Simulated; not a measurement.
Ideal-gas functions of `F[C]1=C[CH2][AlH]1` at 500 K and 1 bar, from a frequency run at PBE0-D4/def2-TZVP.

Molar mass 86.04 g/mol, point group Cs (symmetry number 1), electronic degeneracy 1, moments of inertia 67.251, 148.708, 212.816 u Å². Harmonic wavenumbers (cm⁻¹, unscaled): 124, 317, 337, 490, 492, 553, 601, 704, 705, 876, 954, 1085, 1109, 1218, 1252, 1448, 1616, 1929, 3065, 3105, 3113.

Use S(trans) = R[1.5 ln M + 2.5 ln T − 1.1517]; rotational temperatures θ = 24.2544 K / I; S(rot) = R[ln(√π/σ · √(T³/θAθBθC)) + 1.5]; for each mode x = 1.438777 ν̃/T, S = R[x/(eˣ − 1) − ln(1 − e⁻ˣ)] and H = RT x/(eˣ − 1); 1 cm⁻¹ = 0.0119627 kJ/mol; R = 8.31446 J/(mol·K).

Problem. By hand: the entropy, in J/(mol·K).

Solution. Translation 175.2. Rotation: θ = 0.3607, 0.1631, 0.114 K, giving 115.5. Vibration, mode by mode: 16.93, 9.36, 8.89, 6.11, 6.09, 5.28, 4.72, 3.73, 3.73, 2.53, 2.12, 1.57, 1.49, 1.16, 1.07, 0.68, 0.45, 0.21, 0.01, 0.01, 0.01, in all 76.1. Electronic 0.0. Sum 366.8 J/(mol·K).

Problem. By hand: H − E and G − E in kJ/mol, counted from the electronic energy.

Solution. Zero-point energy ½ × 25093 × 0.0119627 = 150.1; thermal vibration 22.3; translation, rotation and pV give 4 RT = 16.6. H − E = 189.0 kJ/mol, and G − E = 189.0 − 500 × 366.8/1000 = 5.6 kJ/mol.

Vibration gives 21 % of the entropy, 16.9 J/(mol·K) of it from the mode under 150 cm⁻¹: soft modes count most, and the harmonic formula is weakest for them.

Wall times of runs on this molecule (9 atoms): PBE0-D4/def2-TZVP relaxation, 33 s; PBE0-D4/def2-TZVP vibrational analysis, 3.2 min. They ran on 2 threads of Arm Neoverse V1. The hosts were shared, so the times are rough. The program was a development build.
